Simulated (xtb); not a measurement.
C$_{8}$H$_{14}$Pt, triplet, geometry from GFN2-xTB of the parent state (such geometries of metal compounds can be far from the true shape) (another spin typed on purpose, not shown lowest); GFN2-xTB run with xtb.

The xtb input:
```
$ xtb mol.xyz --gfn 2 --chrg 0 --uhf 2 --json

# file mol.xyz
23

Pt     0.23665188     0.07965162     0.01883613
C     -1.32198396    -1.60420434     0.38348031
C     -1.30724301    -1.30506731    -1.00612455
C     -1.77317875     0.01982401    -1.16693467
C     -2.02422973     0.56002914     0.11503446
C     -1.76291452    -0.45721237     1.07296765
H     -1.15742121    -2.57858202     0.81840017
H     -1.16058169    -2.02123098    -1.80046326
H     -1.99263019     0.50122224    -2.10810169
H     -2.51441732     1.50049955     0.31654248
H     -1.99379500    -0.40292417     2.12624588
C      1.04055881     1.24735131     1.51785407
H      0.93660734     0.69375328     2.45523805
H      0.44354813     2.16136157     1.57751792
H      2.08619483     1.52599043     1.39779814
C      1.22608262     1.27537804    -1.33756058
H      0.65554629     2.20418710    -1.42720942
H      1.21302328     0.75402307    -2.29894153
H      2.25740630     1.52632325    -1.09548220
C      1.93708907    -1.08479146     0.11594111
H      1.94092812    -1.73377067    -0.76394951
H      1.85853415    -1.70445352     1.01361225
H      2.88312695    -0.54706789     0.15162773
```

It wrote (shortened):

```
   ID    Z sym.   atoms
    1   78 Pt     1
    2    6 C      2-6, 12, 16, 20
    3    1 H      7-11, 13-15, 17-19, 21-23

           -------------------------------------------------
          |                Calculation Setup                |
           -------------------------------------------------

molecular fragmentation (1/2 indicates fragments):
11111111111111111112222
# atoms in fragment 1/2:    19     4
 fragment masses (1/2) :      290.25       15.03
CMA distance (Bohr)    :   4.550
constraining FC (au)   :  0.0500

           -------------------------------------------------
          |                 G F N 2 - x T B                 |
           -------------------------------------------------

          ...................................................
          :                      SETUP                      :
          :.................................................:
          :  # basis functions                  56          :
          :  # atomic orbitals                  55          :
          :  # shells                           33          :
          :  # electrons                        56          :
          :  max. iterations                   250          :
          :  Hamiltonian                  GFN2-xTB          :
          :  restarted?                      false          :
          :  GBSA solvation                  false          :
          :  PC potential                    false          :
          :  electronic temp.          300.0000000     K    :
          :  accuracy                    1.0000000          :
          :  -> integral cutoff          0.2500000E+02      :
          :  -> integral neglect         0.1000000E-07      :
          :  -> SCF convergence          0.1000000E-05 Eh   :
          :  -> wf. convergence          0.1000000E-03 e    :
          :  Broyden damping             0.4000000          :
          :  net charge                          0          :
          :  unpaired electrons                  2          :
          ...................................................

 iter      E             dE          RMSdq      gap      omega  full diag
   1    -28.8509821 -0.288510E+02  0.556E+00    0.05       0.0  T
   2    -28.9597752 -0.108793E+00  0.264E+00    0.13       1.0  T
   3    -28.9785755 -0.188003E-01  0.223E+00    0.35       1.0  T
   4    -28.9935929 -0.150173E-01  0.168E+00    0.18       1.0  T
   5    -29.0195528 -0.259599E-01  0.905E-01    0.08       1.0  T
   6    -29.0267052 -0.715239E-02  0.272E-01    0.01       1.0  T
   7    -29.0245162  0.218893E-02  0.376E-01    0.06       1.0  T
   8    -29.0269858 -0.246956E-02  0.124E-01    0.01       1.0  T
   9    -29.0267661  0.219739E-03  0.150E-01    0.03       1.0  T
  10    -29.0269648 -0.198704E-03  0.799E-02    0.02       1.0  T
  11    -29.0270435 -0.787028E-04  0.175E-02    0.01       1.2  T
  12    -29.0270463 -0.283467E-05  0.631E-03    0.01       3.3  T
  13    -29.0270467 -0.368985E-06  0.316E-03    0.01       6.6  T
  14    -29.0270467 -0.182607E-07  0.228E-03    0.01       9.2  T
  15    -29.0270468 -0.706548E-07  0.124E-03    0.01      16.9  T
  16    -29.0270468 -0.134031E-07  0.556E-04    0.01      37.5  T
  17    -29.0270468 -0.356868E-08  0.208E-04    0.01     100.1  T

   *** convergence criteria satisfied after 17 iterations ***

 transition dipole moment (au) for excitation:          28          29
     X       Y       Z
  -0.0154   0.0400   0.0241  total (au/Debye):    0.049   0.125
 dE (eV)             :    3.534
 oscillator strength :  0.29600E-03

         :::::::::::::::::::::::::::::::::::::::::::::::::::::
         ::                     SUMMARY                     ::
         :::::::::::::::::::::::::::::::::::::::::::::::::::::
         :: total energy             -28.626449670707 Eh    ::
         :: gradient norm              0.070524118854 Eh/a0 ::
         :: HOMO-LUMO gap              0.013797371955 eV    ::
[...]
    11   1 H        0.926     0.037     2.494     2.470
    12   6 C        3.683    -0.120    23.032     6.872
    13   1 H        0.924     0.055     2.264     2.353
    14   1 H        0.924     0.054     2.265     2.353
    15   1 H        0.925     0.052     2.297     2.370
    16   6 C        3.683    -0.125    23.126     6.886
    17   1 H        0.924     0.052     2.301     2.372
    18   1 H        0.924     0.052     2.301     2.372
    19   1 H        0.925     0.048     2.351     2.398
    20   6 C        3.683    -0.120    23.032     6.872
    21   1 H        0.924     0.054     2.265     2.353
    22   1 H        0.924     0.055     2.264     2.353
    23   1 H        0.925     0.052     2.297     2.370

 Mol. C6AA /au·bohr⁶  :       6112.967786
 Mol. C8AA /au·bohr⁸  :     224278.187895
 Mol. α(0) /au        :        121.257957

Wiberg/Mayer (AO) data.
largest (>0.10) Wiberg bond orders for each atom

 ---------------------------------------------------------------------------
     #   Z sym  total        # sym  WBO       # sym  WBO       # sym  WBO
 ---------------------------------------------------------------------------
     1  78 Pt   4.207 --    20 C    0.805    12 C    0.805    16 C    0.786
                             5 C    0.270     3 C    0.270     2 C    0.256
                             6 C    0.256     4 C    0.244
     2   6 C    3.900 --     6 C    1.287     3 C    1.265     7 H    0.957
                             1 Pt   0.256
     3   6 C    3.902 --     4 C    1.278     2 C    1.265     8 H    0.957
                             1 Pt   0.270
     4   6 C    3.897 --     3 C    1.278     5 C    1.278     9 H    0.957
                             1 Pt   0.244
     5   6 C    3.902 --     4 C    1.278     6 C    1.265    10 H    0.957
                             1 Pt   0.270
     6   6 C    3.900 --     2 C    1.287     5 C    1.265    11 H    0.957
                             1 Pt   0.256
     7   1 H    0.998 --     2 C    0.957
     8   1 H    0.998 --     3 C    0.957
     9   1 H    0.998 --     4 C    0.957
    10   1 H    0.998 --     5 C    0.957
    11   1 H    0.998 --     6 C    0.957
    12   6 C    3.751 --    15 H    0.956    13 H    0.926    14 H    0.924
                             1 Pt   0.805
    13   1 H    0.990 --    12 C    0.926
    14   1 H    0.990 --    12 C    0.924
    15   1 H    0.996 --    12 C    0.956
    16   6 C    3.726 --    19 H    0.956    18 H    0.924    17 H    0.924
                             1 Pt   0.786
    17   1 H    0.990 --    16 C    0.924
    18   1 H    0.990 --    16 C    0.924
    19   1 H    0.996 --    16 C    0.956
    20   6 C    3.751 --    23 H    0.956    22 H    0.926    21 H    0.924
                             1 Pt   0.805
    21   1 H    0.990 --    20 C    0.924
    22   1 H    0.990 --    20 C    0.926
    23   1 H    0.996 --    20 C    0.956
 ---------------------------------------------------------------------------

Topologies differ in total number of bonds
Writing topology from bond orders to xtbtopo.mol

molecular dipole:
                 x           y           z       tot (Debye)
 q only:       -0.021      -0.037       0.048
   full:       -0.720      -0.255      -0.037       1.944
molecular quadrupole (traceless):
                xx          xy          yy          xz          yz          zz
 q only:        0.230      -0.028      -0.070       0.159       0.190      -0.160
  q+dip:       -3.754      -2.176       1.606      -0.365       0.057       2.148
   full:       -2.293      -1.385       1.002      -0.189       0.116       1.290

           -------------------------------------------------
          | TOTAL ENERGY              -28.626449670707 Eh   |
          | GRADIENT NORM               0.070524118854 Eh/α |
          | HOMO-LUMO GAP               0.013797371955 eV   |
           -------------------------------------------------

normal termination of xtb
```
